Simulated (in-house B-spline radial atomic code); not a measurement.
Whole-atom quantities along the 33-electron series, configuration [Ar] 3d10 4s2 4p3. Computed with a B-spline radial code for spherical atoms: non-relativistic Hartree-Fock, average of the configuration, point nuclei.

This level leaves out relativity, spin-orbit splitting included, which matters for heavy ions.

```csv
ion,Z,E/Z² (Eh),Σ<r²> (bohr²),n(0)/Z³ (bohr⁻³),Lamb diamagnetic shielding (ppm),repulsion over attraction
Ho34+,67,-2.5432,2.394,0.71453,6702.17,0.097436
Er35+,68,-2.5513,2.2999,0.71498,6814.28,0.096171
Tm36+,69,-2.5592,2.2115,0.71542,6926.4,0.094937
Yb37+,70,-2.5668,2.128,0.71585,7038.51,0.093732
Lu38+,71,?,?,?,?,?
Hf39+,72,-2.5816,1.975,0.71669,7262.72,0.091409
Ta40+,73,?,?,?,?,?
W41+,74,-2.5957,1.838,0.71748,7486.92,0.089194
Re42+,75,-2.6025,1.7749,0.71786,7599.01,0.088124
Os43+,76,-2.6091,1.715,0.71824,7711.11,0.087079
Ir44+,77,-2.6156,1.6581,0.7186,7823.2,0.086058
Pt45+,78,-2.6219,1.604,0.71896,7935.29,0.08506
Au46+,79,?,?,?,?,?
Hg47+,80,-2.6342,1.5036,0.71965,8159.47,0.083129
Tl48+,81,-2.6401,1.4569,0.71998,8271.55,0.082195
Pb49+,82,-2.6458,1.4124,0.72031,8383.63,0.081281
Bi50+,83,-2.6515,1.3699,0.72063,8495.72,0.080387
Po51+,84,-2.657,1.3294,0.72094,8607.8,0.079512
At52+,85,-2.6624,1.2906,0.72125,8719.88,0.078655
```

Problem. Fill in the row of Lu38+.

Solution. E/Z² (Eh): -2.5743; Σ<r²> (bohr²): 2.0493; n(0)/Z³ (bohr⁻³): 0.71628; Lamb diamagnetic shielding (ppm): 7150.61; repulsion over attraction: 0.092557.

Problem. Fill in the row of Ta40+.

Solution. E/Z² (Eh): -2.5888; Σ<r²> (bohr²): 1.9046; n(0)/Z³ (bohr⁻³): 0.71709; Lamb diamagnetic shielding (ppm): 7374.82; repulsion over attraction: 0.090288.

Problem. Fill in the row of Au46+.

Solution. E/Z² (Eh): -2.6281; Σ<r²> (bohr²): 1.5526; n(0)/Z³ (bohr⁻³): 0.71931; Lamb diamagnetic shielding (ppm): 8047.38; repulsion over attraction: 0.084084.

Problem. With what power of Z does the column «Σ<r²> (bohr²)» change over this range?

Solution. A fit of the logarithm of its size against log Z from Z = 67 to 85 has slope -2.59. Unscreened non-relativistic hydrogenic orbitals would give -2.

Timing: 19 timed runs behind this needed 0.04 to 0.14 s of wall time each (median 0.07 s), on one thread (processor not recorded).
